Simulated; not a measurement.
Match the barriers

Saddle point of C$_{2}$H$_{7}$BO, closed shell (C₂H₇BO ([CH3][BH][O][CH3]) → C₂H₅BO ([CH3][B]1[CH2][O]1) + H₂; bonds formed: B1–C4, H2–H5; bonds broken: B1–H2, C4–H5), PBE0-D4/def2-TZVP structure:

```xyz
11
angstrom
B -0.2810 0.1235 -0.2751
H -0.2439 0.2018 -1.5970
O -0.7631 1.3538 0.2552
C 0.6291 1.2911 0.3493
H 0.6059 0.4349 -1.1676
C -0.4954 -1.3518 0.2198
H 1.1628 2.0839 -0.1755
H 1.0393 1.0354 1.3255
H 0.2123 -2.0503 -0.2352
H -1.5023 -1.7145 -0.0029
H -0.3639 -1.4080 1.3038
```

Basis: def2-TZVPP, with def2-QZVPP for the basis limit; cores frozen in the correlated methods. Extrapolation: Hartree–Fock as exp(−7.88 √X), correlation as X^−2.97. Four methods, as single points on the PBE0-D4 structures, gave these electronic barriers from the start structure: 49.55, 58.65, 62.63, 86.21 kcal/mol.

The methods were, in alphabetical order, HF, MP2, r2SCAN-D4, SPW92. Which gave which? (A judgement: the text doesn't fix the answer.)

The calculation gives: SPW92 49.55; r2SCAN-D4 58.65; MP2 62.63; HF 86.21 kcal/mol. For comparison, CCSD(T) at an estimated basis limit (MP2 extrapolated from triple and quadruple zeta, plus CCSD(T) − MP2 in triple zeta) gives 65.38 kcal/mol.

T1 diagnostic: at most 0.015.

Labels in which every atom is bracketed show which atoms are joined, not bond orders.

For scale, one of the runs: CCSD(T)/def2-TZVPP, 222 basis functions, launched by `dft run in.yaml --threads 4 --pin off --events-out ev --progress --plain --max-ram 9574MiB`. Hardware: 4 CPU threads of an Intel Xeon, shared host. Wall time 88 s; peak host memory 3.7 GiB.
